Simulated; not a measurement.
Consider the ligand exchange at the In–Cl bond: `[Cl][InH][Cl]` + `CCO` → `CC[O][InH][Cl]` + HCl.

Calculated with an electronic-structure code (gas phase, PBE0-D4/def2-TZVP geometries, no zero-point term in ΔE). CCSD(T)/CBS is the MP2 limit (def2-TZVPP, def2-QZVPP) plus CCSD(T) − MP2 in def2-TZVPP, frozen cores. This one scheme is used for every species. Functionals use def2-TZVPP. B3LYP here is the variant with VWN-RPA as its local correlation; programs differ in this. HSE06 is defined as in plane-wave codes. def2 core potentials past Kr. For In outer-core shells are correlated without core-valence functions, which leaves a few kJ/mol of doubt a bond. Each species was taken in one conformer, which may not be the lowest.

`[Cl][InH][Cl]`:

Z-matrix (Å, degrees):
```
In
Cl 1 2.312
Cl 1 2.312 2 111.9
H 1 1.694 2 124.1 3 -180.0
```

`CCO`:

Z-matrix (Å, degrees):
```
C
C 1 1.513
H 1 1.092 2 110.6
H 1 1.093 2 110.8 3 120.4
H 1 1.095 2 111.1 3 -120.1
O 2 1.413 1 112.9 3 56.8
H 2 1.099 1 110.2 3 -178.8
H 2 1.093 1 110.3 3 -60.9
H 6 0.961 2 108.2 1 58.8
```

`CC[O][InH][Cl]`:

Z-matrix (Å, degrees):
```
C
C 1 1.513
H 1 1.095 2 110.7
H 1 1.092 2 110.5 3 -120.3
H 1 1.094 2 110.8 3 119.4
O 2 1.410 1 112.1 3 65.1
H 2 1.097 1 109.8 3 -176.5
H 2 1.098 1 109.5 3 -59.3
In 6 1.965 2 122.7 1 -80.6
Cl 9 2.334 6 110.4 2 -6.9
H 9 1.689 6 126.1 2 174.8
```

HCl:

Z-matrix (Å, degrees):
```
Cl
H 1 1.279
```

```tsv
level	ΔE (kcal/mol)	difference from CCSD(T)/CBS
LDA (SPW92)	18.2	-0.4
PBE-D4	18.9	0.3
BLYP-D4	17.4	-1.2
B97M-V	20.1	1.5
PBE0-D4	21.3	2.7
B3LYP-D4	19.6	1.0
r2SCANh-D4	20.7	2.1
r2SCAN0-D4	21.9	3.3
HSE06-D4	21.4	2.8
BHLYP-D4	22.0	3.4
CAM-B3LYP-D4	19.7	1.1
ωB97X-V	20.2	1.6
ωB97M-V	20.6	2.0
B2PLYP	20.1	1.5
PBE-QIDH	21.6	3.0
PBE	20.1	1.5
revPBE	21.0	2.4
r2SCAN	20.3	1.7
PBE0	22.5	3.9
B3LYP	21.5	2.9
r2SCANh	21.2	2.6
r2SCAN0	22.4	3.8
HSE06	22.5	3.9
BHLYP	23.5	4.9
LC-ωPBE	21.1	2.5
RPA@PBE/def2-TZVPP	17.2	-1.4
HF/def2-SVP	26.9	8.3
MP2/def2-SVP	18.9	0.3
CCSD/def2-SVP	20.0	1.4
CCSD(T)/def2-SVP	19.1	0.5
HF/def2-TZVPP	26.6	8.0
MP2/def2-TZVPP	18.6	0.0
CCSD/def2-TZVPP	19.8	1.2
CCSD(T)/def2-TZVPP	18.6	0.0
HF/def2-QZVPP	26.3	7.7
MP2/def2-QZVPP	18.5	-0.1
SCS-MP2/def2-QZVPP	19.0	0.4
HF/CBS(def2)	26.3	7.7
MP2/CBS(def2)	18.7	0.1
CCSD/CBS(def2)	19.8	1.2
CCSD(T)/CBS	18.6	0
```

Largest T1 diagnostic among the species: 0.015.

In def2-TZVPP, CCSD(T) changes the Hartree–Fock value by −8.0 kcal/mol (the triples alone add −1.2 kcal/mol) and MP2 changes it by −8.0 kcal/mol. From r2SCAN to r2SCAN0 (25 % exact exchange), in def2-TZVPP and without D4, ΔE moves by +2.1 kcal/mol. The D4 term adds −1.9 kcal/mol with B3LYP and −1.1 kcal/mol with PBE0; it sums over pairs of atoms, weighted by their polarisabilities, and B3LYP, whose exchange is more repulsive, gets the larger term.

CCSD(T)/CBS has its own doubt, a few kJ/mol and more with outer-core shells, so smaller differences from it don't rank the levels.

Wall-clock times of runs on species here (2 to 11 atoms): CCSD(T)/def2-QZVPP single point, 0.95 s on 2 threads; PBE0-D4/def2-TZVPP single point (4 runs), 0.2 to 2.6 s each on 2 to 4 threads; CAM-B3LYP-D4/def2-TZVPP single point (4 runs), 0.25 to 3.4 s each on 2 to 4 threads; r2SCAN0-D4/def2-TZVPP single point (4 runs), 0.55 to 3.8 s each on 2 to 4 threads; wB97M-V/def2-TZVPP single point (4 runs), 0.8 to 8.5 s each on 2 to 4 threads; PBE0-D4/def2-TZVP vibrational analysis (4 runs), 1.5 s to 2.2 min each on 2 to 4 threads. The processor was Intel Xeon 6975P-C (where recorded). Some hosts were shared with other jobs. The program was a development build.
